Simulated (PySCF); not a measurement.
**$^{17}$O chemical shifts**

PySCF calculation with GFN2-xTB geometry and GIAO PBE0/pcSseg-1 shieldings; averaged over atoms made equivalent by symmetry, fast rotation or ring inversion, isolated molecule, single conformer, non-relativistic Hamiltonian.

Shieldings were converted by a linear fit to measured shifts: $^{17}$O (scatter 10.7 ppm rms, 12.2 ppm with the 3 outliers that the fit left out vs liquid water, solution or neat liquid). Occasional misses reach two or three times the rms, and more in compound classes unlike the fitted ones.

(1) Give the $^{17}$O shifts of `C=C(Cl)OC(=O)CC`, `CO/C=C(/C)C(=O)Cl`.

(2) Order these by $^{17}$O shift, lowest first.
A. CNC=O
B. C[C@H](CF)OC(C)(C)[SiH3]
C. O[SiH2]/C(=C\C1CC1)CCF
D. C/C=N\O
E. C=C(C)/C=C(\C)O[SiH2]CF
F. C=CC(=O)[Si@@H](F)C(C)(C)C

## Answers

(1) 
```csv
compound,environment,δ (ppm)
[CH2:1]=[C:2]([Cl:3])[O:4][C:5](=[O:6])[CH2:7][CH3:8],O6: ester carbonyl oxygen,369.2
[CH2:1]=[C:2]([Cl:3])[O:4][C:5](=[O:6])[CH2:7][CH3:8],O4: ester alkoxy oxygen,201.6
[CH3:1][O:2]/[CH:3]=[C:4](/[CH3:5])[C:6](=[O:7])[Cl:8],O7: carbonyl oxygen,480.1
[CH3:1][O:2]/[CH:3]=[C:4](/[CH3:5])[C:6](=[O:7])[Cl:8],O2: ether oxygen,93.1
```

(2) C (-19.6 ppm, oxygen bonded to Si, H), B (29.8 ppm, ether oxygen), E (75.4 ppm, oxygen bonded to C, Si), D (170.4 ppm, N–OH oxygen), A (334.3 ppm, amide-type carbonyl oxygen), F (728.5 ppm, carbonyl oxygen).

In solution the two oxygens of a carboxylic acid give one averaged line by proton exchange, and hydrogen bonding shields acid and N–H amide carbonyl oxygens by tens of ppm; neither is in these numbers.

Timing: 8 timed runs behind this (PBE0/pcSseg-1 NMR shielding; inputs of 9 to 24 atoms) needed 5.4 to 88 s of wall time each (median 36 s), on one thread of Arm Neoverse V1 or Arm Neoverse V2 (where recorded). Some hosts were shared, so the times are rough.
